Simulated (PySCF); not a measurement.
**`C=CB(C)C`, C$_{4}$H$_{9}$B**

Geometry:
```tsv
atom	x (Å)	y (Å)	z (Å)
C1	2.026	-0.697	-0.636
C2	1.102	-0.641	0.325
B3	-0.284	0.055	0.168
C4	-0.752	0.686	-1.188
C5	-1.231	0.127	1.416
H6	2.983	-1.193	-0.495
H7	1.862	-0.244	-1.609
H8	1.347	-1.120	1.274
H9	0.016	0.830	-1.949
H10	-1.275	1.635	-1.031
H11	-1.508	0.011	-1.613
H12	-1.155	-0.743	2.075
H13	-0.890	0.983	2.018
H14	-2.281	0.314	1.181
```

Computed with PySCF, quadratic response CAM-B3LYP/def2-TZVPD first hyperpolarisability, Taylor convention, gas phase. Geometry: PBE0-D3(BJ)/def2-TZVP.

Task: Give the tensor of the second harmonic β(−2ω;ω,ω) at 1907 nm in the axes of these coordinates.

Result: In au, Taylor convention; rows are the first index (the induced dipole):
```
       xx     yy     zz     xy     xz     yz
x  +117.8  +19.3  -20.9  -51.6   -6.6   +7.1
y   -51.3   -4.1  +13.2  +18.9   +7.0  -12.1
z    -7.6  -12.2   -6.5   +7.5  -20.7  +13.2
```
Norm of βᵢ = ⅓ Σⱼ (βᵢⱼⱼ + βⱼᵢⱼ + βⱼⱼᵢ): 126.2 au, hyper-Rayleigh value 60.5 au.

Run time: the PySCF run behind this (14 atoms in its input) took 19 s on one thread of AMD EPYC 9R45, with a peak memory of 0.93 GiB. The host was shared, so the time is rough.
